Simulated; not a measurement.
All-electron atom: Pd IV in [Ar] 3d10 4s1 4p6 4d7 5d1 (not the ground configuration). Method: scalar-relativistic Kohn-Sham, SCAN, spin-unpolarised, spherical densities, finite nucleus; meta-GGA in the generalised Kohn-Sham scheme; Fermi nuclear charge, rms radius 4.5318 fm; computed with a radial shooting solver on a logarithmic mesh with Libxc functionals.

Unscreened Slater integrals over Kohn-Sham orbitals (hartree).

integral      value
F0(5d,5d)   0.24424
F2(5d,5d)   0.13367
F4(5d,5d)  0.091205
F0(5d,4d)   0.31114
F2(5d,4d)  0.067724
F4(5d,4d)  0.029765
G0(5d,4d)  0.017415
G2(5d,4d)  0.020844
G4(5d,4d)  0.016838
F0(5d,4p)   0.31711
F2(5d,4p)  0.056803
G1(5d,4p)  0.026942
G3(5d,4p)  0.019674
F0(5d,4s)   0.31932
G2(5d,4s)  0.025098
F0(4d,4d)   0.72911
F2(4d,4d)   0.37017
F4(4d,4d)   0.24458
F0(4d,4p)   0.79782
F2(4d,4p)   0.40240
G1(4d,4p)   0.50860
G3(4d,4p)   0.31350
F0(4d,4s)   0.82182
G2(4d,4s)   0.37950
F0(4p,4p)   0.89076
F2(4p,4p)   0.47036
F0(4p,4s)   0.92491
G1(4p,4s)   0.63097
F0(4s,4s)   0.96399

Derived for the open shells (J is the average intra-shell exchange parameter used in DFT+U). 4d: Racah B = F2/49 - 5 F4/441 = 0.004782 hartree, C = 35 F4/441 = 0.01941 hartree, C/B = 4.06, F4/F2 = 0.661, J = (F2 + F4)/14 = 0.04391 hartree. 5d: Racah B = F2/49 - 5 F4/441 = 0.001694 hartree, C = 35 F4/441 = 0.007238 hartree, C/B = 4.27, F4/F2 = 0.682, J = (F2 + F4)/14 = 0.01606 hartree.

Time and hardware: the calculation behind this took 0.13 s (wall time) on one thread (processor not recorded).
